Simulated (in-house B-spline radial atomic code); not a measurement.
Hs3+: [Ne] 3s2 (3p1/2)2 (3p3/2)3 3d10 4s2 4p6 4d10 4f14 5s2 5p6 5d10 5f14 6s2 6p6 6d5 7s1 (with a hole in an inner shell)

All numbers are computed (Dirac-Hartree-Fock, average of the jj configuration; Fermi nucleus of rms radius 5.96664 fm) with an all-electron radial atomic-structure program (B-spline basis), not measured.

Z_r = [3n² - l(l+1)]/(2<r>); Z_e = n√(-2ε); the last column is Slater's effective charge. Values are occupation-weighted means over j. An effective charge above Z reflects the relativistic contraction of the inner shells.

| shell | electrons | ε (eV) | <r> (bohr) | Z_r | Z_e | Slater |
| --- | --- | --- | --- | --- | --- | --- |
| 1s | 2 | -174680 | 0.01052 | 142.62 | 113.31 | 107.70 |
| 2s | 2 | -35221 | 0.04316 | 139.01 | 101.76 | 103.85 |
| 2p | 6 | -28287 | 0.04235 | 118.07 | 91.19 | 103.85 |
| 3s | 2 | -9508.1 | 0.1136 | 118.85 | 79.31 | 97.10 |
| 3p | 5 | -7750.1 | 0.1191 | 104.93 | 71.60 | 97.10 |
| 3d | 10 | -5921.4 | 0.113 | 92.95 | 62.59 | 87.85 |
| 4s | 2 | -2756.4 | 0.2434 | 98.60 | 56.93 | 81.10 |
| 4p | 6 | -2113.9 | 0.2659 | 86.51 | 49.86 | 81.10 |
| 4d | 10 | -1486.7 | 0.2777 | 75.62 | 41.81 | 69.85 |
| 4f | 14 | -954.07 | 0.264 | 68.17 | 33.50 | 58.45 |
| 5s | 2 | -735.55 | 0.4873 | 76.96 | 36.76 | 51.35 |
| 5p | 6 | -518.36 | 0.5504 | 66.31 | 30.86 | 51.35 |
| 5d | 10 | -293.07 | 0.6304 | 54.72 | 23.21 | 37.85 |
| 6s | 2 | -158.8 | 1.022 | 52.84 | 20.50 | 19.35 |
| 5f | 14 | -97.499 | 0.7707 | 40.87 | 13.38 | 26.45 |
| 6p | 6 | -97.397 | 1.243 | 42.63 | 16.05 | 19.35 |
| 6d | 5 | -41.153 | 1.739 | 29.32 | 10.43 | 7.60 |
| 7s | 1 | -37.363 | 2.381 | 30.87 | 11.60 | 5.95 |

The least bound orbital is 7s1/2 at -37.36 eV, and it is also the most diffuse (<r> = 2.381 bohr). The part-filled 3p shell lies below the filled 6p shell in orbital energy.

For the 1s electron the small component carries 18.8 % of the norm, the zero-frequency Breit interaction raises the level by 911.3 eV, self-energy by 702.7 eV, and vacuum polarisation lowers it by 229.6 eV.

Time and hardware: the run behind this took 1.9 s of wall time on one thread (processor not recorded).
